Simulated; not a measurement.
Spin states of [BFH]+, started from a rough xTB geometry. Each multiplicity (1, 3) was relaxed separately, from its own frozen-core CCSD(T)/6-31G geometry; that of the singlet:

```xyz
3

B     -0.0286    -0.0010    -0.0007
F      1.2380     0.0443     0.0314
H     -1.2094    -0.0432    -0.0307
```

Charge 1. Energies are electronic, without zero-point terms. Only these multiplicities were tried. The multiplicity alone is fixed; the spatial state is the one that the search reached.

Results with frozen-core full CI/6-31G (restricted for the singlet, unrestricted otherwise):

| state | ΔE (kcal/mol) | <S²> of the reference | point group | bonding | Hessian |
|---|---|---|---|---|---|
| singlet | 0.0 | 0.00 | C∞v | same bonds, linear | minimum |
| triplet | 111.8 | 2.01 | Cs | complex of BF + H (closest contact B···H 3.0 Å, total charge +1) | minimum of the loosely bound pieces |

- singlet: distances B1–F2 1.269 Å, B1–H3 1.182 Å; angles at B1 180°.
- triplet: distances B1–F2 1.278 Å.

Full CI is exact only within this basis and frozen core, and gives the lowest state of the symmetry of its starting determinant.
triplet: Which piece holds the charge and spin is not read from the run.
triplet: Distances between the pieces and their soft modes are only loosely converged.
